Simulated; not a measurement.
Relaxation of [MnO]+ (multiplicity 3). Method: B3LYP (VWN5)/def2-TZVP, unrestricted as run.

Input:
```yaml
crystal:
  periodic: [false, false, false]
  atoms:
    - { symbol: Mn, position_ang: [0.0156, 0.0035, -0.9213] }
    - { symbol: O, position_ang: [-0.0156, -0.0035, 0.9213] }
basis:
  gaussian: { orbitals: def2-TZVP }
hamiltonian:
  xc: b3lyp5
total_charge: 1
magnetization:
  spin_polarized: true
  initial_magnetization: 2
relax:
  f_tol: 0.004
  max_steps: 150
  escape_saddle: false
```

Output:

```
[...]
integrals: 0.02 GiB planned
638 factors; their error is unknown
mean field: 0.24 GiB planned
mean field evaluation 1: about -33332.3449 eV, gradient 7.7e1 eV
mean field evaluation 2: about -33078.0487 eV, gradient 2.1e2 eV
mean field evaluation 4: about -33346.3357 eV, gradient 4.0e1 eV
mean field evaluation 8: about -33353.6230 eV, gradient 5.1e0 eV
mean field evaluation 16: about -33354.1303 eV, gradient 2.9e-1 eV
mean field evaluation 32: about -33354.2133 eV, gradient 2.2e-9 eV
mean field evaluation 64: about -33353.7264 eV, gradient 5.8e-3 eV
mean field evaluation 96: about -33353.8210 eV, gradient 1.0e0 eV
mean field evaluation 128: about -33354.2492 eV, gradient 3.6e-1 eV
mean field evaluation 160: about -33353.3707 eV, gradient 6.5e-1 eV
mean field evaluation 192: about -33353.2731 eV, gradient 1.5e0 eV
mean field evaluation 224: about -33354.0629 eV, gradient 3.7e-1 eV
mean field evaluation 256: about -33354.0045 eV, gradient 1.8e0 eV
mean field evaluation 288: about -33354.2560 eV, gradient 1.0e-1 eV
mean field evaluation 320: about -33352.7403 eV, gradient 3.6e-2 eV
mean field evaluation 352: about -33353.2747 eV, gradient 9.5e-1 eV
mean field evaluation 384: about -33352.7718 eV, gradient 6.5e-1 eV
mean field evaluation 416: about -33354.2468 eV, gradient 4.8e-1 eV
mean field -33354.25643536 eV, -1225.7463156723 hartree, gradient 2.5e-8 eV, S^2 3.811450; 27 other end points of the search recorded, 0 dependent functions left out
the calculation of the forces begins
reference -33354.25661573 eV, -1225.7463223009 hartree; 17, 15 occupied and 59, 61 virtual orbitals, 638 factors
relax step   1: F+E_penalty+E_count = -33354.25643536 eV  Δ(F+E_penalty+E_count) = +0.000e0 eV  max|allowed force component| = 1.892e0 eV/Å  Δτ_max = 0.0000 Å  (1750 SCF iters, accepted)
these checks for a lower state are left out or cut short: starts, cluster_reference, orbital_swaps, neighbouring_geometries, increment
integrals: 0.02 GiB planned
638 factors; their error is unknown
mean field: 0.24 GiB planned
mean field evaluation 448: about -33354.2405 eV, gradient 1.5e0 eV
mean field evaluation 480: about -33354.3389 eV, gradient 2.7e-6 eV
mean field -33354.34478658 eV, -1225.7495625197 hartree, gradient 2.7e-9 eV, S^2 3.716216; 1 other end points of the search recorded, 0 dependent functions left out
the calculation of the forces begins
reference -33354.34496607 eV, -1225.7495691159 hartree; 17, 15 occupied and 59, 61 virtual orbitals, 638 factors
relax step   2: F+E_penalty+E_count = -33354.34478658 eV  Δ(F+E_penalty+E_count) = -8.835e-2 eV  max|allowed force component| = 1.581e0 eV/Å  Δτ_max = 0.0253 Å  (313 SCF iters, accepted)
these checks for a lower state are left out or cut short: starts, cluster_reference, orbital_swaps, neighbouring_geometries, increment
integrals: 0.02 GiB planned
638 factors; their error is unknown
mean field: 0.25 GiB planned
mean field evaluation 512: about -33354.5986 eV, gradient 1.2e-5 eV
mean field -33354.59864676 eV, -1225.7588917094 hartree, gradient 3.8e-8 eV, S^2 2.684714; 2 other end points of the search recorded, 0 dependent functions left out
the calculation of the forces begins
reference -33354.59882080 eV, -1225.7588981053 hartree; 17, 15 occupied and 59, 61 virtual orbitals, 638 factors
relax step   3: F+E_penalty+E_count = -33354.59864676 eV  Δ(F+E_penalty+E_count) = -2.539e-1 eV  max|allowed force component| = 6.681e-1 eV/Å  Δτ_max = 0.1152 Å  (411 SCF iters, accepted)
these checks for a lower state are left out or cut short: starts, cluster_reference, orbital_swaps, neighbouring_geometries, increment
integrals: 0.02 GiB planned
638 factors; their error is unknown
mean field: 0.25 GiB planned
mean field evaluation 544: about -33354.2327 eV, gradient 5.5e0 eV
mean field -33354.45793819 eV, -1225.7537207650 hartree, gradient 1.2e-7 eV, S^2 2.492293; 0 other end points of the search recorded, 0 dependent functions left out
the calculation of the forces begins
reference -33354.45810951 eV, -1225.7537270608 hartree; 17, 15 occupied and 59, 61 virtual orbitals, 638 factors
relax step   4: F+E_penalty+E_count = -33354.45793819 eV  Δ(F+E_penalty+E_count) = +1.407e-1 eV  max|allowed force component| = 4.369e0 eV/Å  Δτ_max = 0.0459 Å  (155 SCF iters, rejected (line search))
these checks for a lower state are left out or cut short: starts, cluster_reference, orbital_swaps, neighbouring_geometries, increment
integrals: 0.02 GiB planned
638 factors; their error is unknown
mean field: 0.25 GiB planned
mean field evaluation 576: about -33354.6045 eV, gradient 8.0e-6 eV
mean field -33354.60451872 eV, -1225.7591075000 hartree, gradient 4.3e-8 eV, S^2 2.649072; 0 other end points of the search recorded, 0 dependent functions left out
the calculation of the forces begins
reference -33354.60469239 eV, -1225.7591138823 hartree; 17, 15 occupied and 59, 61 virtual orbitals, 638 factors
relax step   5: F+E_penalty+E_count = -33354.60451872 eV  Δ(F+E_penalty+E_count) = -5.872e-3 eV  max|allowed force component| = 1.916e-1 eV/Å  Δτ_max = 0.0067 Å  (171 SCF iters, accepted)
these checks for a lower state are left out or cut short: starts, cluster_reference, orbital_swaps, neighbouring_geometries, increment
integrals: 0.02 GiB planned
638 factors; their error is unknown
mean field: 0.25 GiB planned
mean field -33354.60496365 eV, -1225.7591238509 hartree, gradient 4.5e-8 eV, S^2 2.638062; 0 other end points of the search recorded, 0 dependent functions left out
the calculation of the forces begins
reference -33354.60513719 eV, -1225.7591302282 hartree; 17, 15 occupied and 59, 61 virtual orbitals, 638 factors
relax step   6: F+E_penalty+E_count = -33354.60496365 eV  Δ(F+E_penalty+E_count) = -4.449e-4 eV  max|allowed force component| = 4.248e-3 eV/Å  Δτ_max = 0.0023 Å  (162 SCF iters, accepted)
these checks for a lower state are left out or cut short: starts, cluster_reference, orbital_swaps, neighbouring_geometries, increment
integrals: 0.02 GiB planned
638 factors; their error is unknown
mean field: 0.25 GiB planned
mean field -33354.60496386 eV, -1225.7591238586 hartree, gradient 6.5e-6 eV, S^2 2.638295; 0 other end points of the search recorded, 0 dependent functions left out
the calculation of the forces begins
reference -33354.60513740 eV, -1225.7591302361 hartree; 17, 15 occupied and 59, 61 virtual orbitals, 638 factors
relax step   7: F+E_penalty+E_count = -33354.60496386 eV  Δ(F+E_penalty+E_count) = -2.102e-7 eV  max|allowed force component| = 9.862e-5 eV/Å  Δτ_max = 0.0001 Å  (61 SCF iters, accepted)
integrals: 0.02 GiB planned
638 factors; their error is unknown
mean field: 0.25 GiB planned
mean field evaluation 608: about -33339.5899 eV, gradient 7.1e1 eV
mean field evaluation 640: about -33354.5488 eV, gradient 1.3e-5 eV
mean field evaluation 672: about -33353.3467 eV, gradient 5.2e-1 eV
mean field evaluation 704: about -33354.3058 eV, gradient 8.3e-3 eV
mean field evaluation 736: about -33354.5600 eV, gradient 3.0e0 eV
mean field evaluation 768: about -33354.1982 eV, gradient 6.8e-1 eV
mean field evaluation 800: about -33354.5488 eV, gradient 3.7e-5 eV
mean field evaluation 832: about -33350.6552 eV, gradient 1.9e1 eV
mean field evaluation 864: about -33354.1957 eV, gradient 7.3e-1 eV
mean field evaluation 896: about -33354.5867 eV, gradient 1.9e0 eV
mean field evaluation 928: about -33354.6024 eV, gradient 5.4e-2 eV
mean field evaluation 960: about -33354.2854 eV, gradient 4.9e0 eV
mean field -33354.60496386 eV, -1225.7591238586 hartree, gradient 6.5e-6 eV, S^2 2.638295; 26 other end points of the search recorded, 0 dependent functions left out
the calculation of the forces begins
reference -33354.60513740 eV, -1225.7591302361 hartree; 17, 15 occupied and 59, 61 virtual orbitals, 638 factors
Total energy: -33354.60513740 eV, -1225.7591302361 hartree
Atom 0 at     0.013068     0.002932    -0.771780 Å, force    -0.000004    -0.000004     0.000099 eV/Å
Atom 1 at    -0.013068    -0.002932     0.771780 Å, force     0.000004     0.000004    -0.000099 eV/Å
Dipole moment:     0.027732    -0.008507    -0.988966 e Å
```

Vibrations at the relaxed geometry, end of the output:

```
the calculation of the forces begins
reference -33354.60500426 eV, -1225.7591253432 hartree; 17, 15 occupied and 59, 61 virtual orbitals, 638 factors
these checks for a lower state are left out or cut short: stability, starts, cluster_reference, orbital_swaps, neighbouring_geometries, increment
integrals: 0.02 GiB planned
638 factors; their error is unknown
mean field: 0.25 GiB planned
mean field -33354.60482850 eV, -1225.7591188841 hartree, gradient 1.4e-6 eV, S^2 2.632639; 0 other end points of the search recorded, 0 dependent functions left out
the calculation of the forces begins
reference -33354.60500200 eV, -1225.7591252601 hartree; 17, 15 occupied and 59, 61 virtual orbitals, 638 factors
Total energy: -33354.60513712 eV, -1225.7591302257 hartree
Atom 0 at     0.013068     0.002932    -0.771780 Å, force    -0.000002    -0.000000     0.000119 eV/Å
Atom 1 at    -0.013068    -0.002932     0.771780 Å, force     0.000002     0.000000    -0.000119 eV/Å
Dipole moment:     0.016748    -0.012700    -0.989169 e Å
Vibrations: 969.99 cm⁻¹, zero-point energy 0.060132 eV
```

Outcome: the intended bonds are there; minimum. <S²> is 2.64 against 2.00 for a pure state, so the energy is that of a mixture of spin states. At this level the state lies 118.6 kJ/mol above the end found at multiplicity 5, a state with doubts of its own. Bonds are judged by distance (1.2 times the sum of covalent radii, 1.32 for bridging hydrogen, 1.5 where pieces are held stiffly; atoms across a flat four-ring of two O, N, S or halogen bridges, and doubly bridged s-block atoms, are not joined).
